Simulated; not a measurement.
Reaction (redistribution): `BC(B)[SiH3]` + `C[SiH](F)CO` → `B[SiH](C)CO` + `BC(F)[SiH3]`

Gas-phase electronic energies from the program, PBE0-D4/def2-TZVP geometries. CCSD(T)/CBS is the MP2 limit (def2-TZVPP, def2-QZVPP) plus CCSD(T) − MP2 in def2-TZVPP, frozen cores. DFT in def2-TZVPP. B3LYP here is the variant with VWN-RPA as its local correlation; programs differ in this. One conformer a species, not always the lowest.

`BC(B)[SiH3]`:

Cartesian coordinates in Å:
```
B 0.573 0.539 -1.492
C 0.686 0.244 0.006
B 0.638 -1.257 0.357
Si -1.057 0.466 0.758
H 1.268 1.366 -2.007
H -0.202 -0.075 -2.167
H 1.386 0.846 0.585
H 1.301 -1.700 1.248
H -0.094 -1.985 -0.253
H -2.121 0.417 -0.270
H -1.070 1.759 1.483
H -1.307 -0.620 1.753
```

`C[SiH](F)CO`:

Cartesian coordinates in Å:
```
C 1.537 -0.038 1.030
Si 0.453 0.075 -0.472
F 0.581 -1.289 -1.323
C -1.375 0.214 -0.063
O -2.186 0.078 -1.224
H 2.582 -0.179 0.746
H 1.471 0.882 1.618
H 1.241 -0.873 1.670
H 0.879 1.174 -1.376
H -1.590 1.203 0.355
H -1.658 -0.514 0.713
H -1.935 -0.734 -1.673
```

`B[SiH](C)CO`:

Cartesian coordinates in Å:
```
B 0.628 1.278 1.390
Si -0.352 0.554 -0.213
C -1.667 -0.649 0.393
C 0.853 -0.360 -1.360
O 1.599 -1.336 -0.636
H 1.739 0.937 1.691
H 0.108 2.063 2.129
H -1.001 1.674 -0.964
H -2.333 -0.188 1.124
H -2.270 -0.996 -0.450
H -1.196 -1.521 0.852
H 0.301 -0.908 -2.129
H 1.515 0.336 -1.894
H 2.075 -0.884 0.066
```

`BC(F)[SiH3]`:

```xyz
10

B     1.027    0.228    1.034
C     0.739    0.145   -0.455
F     1.360   -0.872   -1.172
Si   -1.169   -0.205   -0.405
H     0.560    1.157    1.630
H     1.590   -0.650    1.612
H     0.815    1.080   -1.023
H    -1.509   -0.862   -1.689
H    -1.889    1.083   -0.255
H    -1.524   -1.104    0.724
```

CCSD(T)/CBS gives +326.2 kJ/mol.

(1) Another level gave +331.3 kJ/mol. Which?
A. r2SCAN-D4/def2-TZVPP
B. SCS-MP2/def2-TZVPP
C. B3LYP-D4/def2-TZVPP
D. PBE-D4/def2-TZVPP

Largest T1 diagnostic among the species: 0.013.

Results:

(1) B. SCS-MP2/def2-TZVPP 331.3, PBE-D4 298.5, r2SCAN-D4 318.1, B3LYP-D4 308.2 kJ/mol.

From PBE to PBE0 (25 % exact exchange), in def2-TZVPP and without D4, ΔE moves by +12.0 kJ/mol. In def2-TZVPP, CCSD(T) changes the Hartree–Fock value by +5.1 kJ/mol (the triples alone add +0.4 kJ/mol) and MP2 changes it by +25.9 kJ/mol.

CCSD(T)/CBS has its own doubt, a few kJ/mol and more with outer-core shells, so smaller differences from it don't rank the levels.

Wall-clock times of runs on species here (10 to 14 atoms): PBE-D4/def2-TZVPP single point (4 runs), 1.9 to 3.2 s each; PBE0-D4/def2-TZVPP single point (4 runs), 1.6 to 3.3 s each; B3LYP-D4/def2-TZVPP single point (4 runs), 2.9 to 5.5 s each; MP2/def2-QZVPP single point (4 runs), 13 to 25 s each; PBE0-D4/def2-TZVP vibrational analysis (3 runs), 84 s to 2.5 min each; CCSD(T)/def2-TZVPP single point (4 runs), 94 s to 3.6 min each. They ran on 2 to 4 threads of various AMD EPYC and Arm Neoverse processors. The hosts were shared, and the program was a development build.
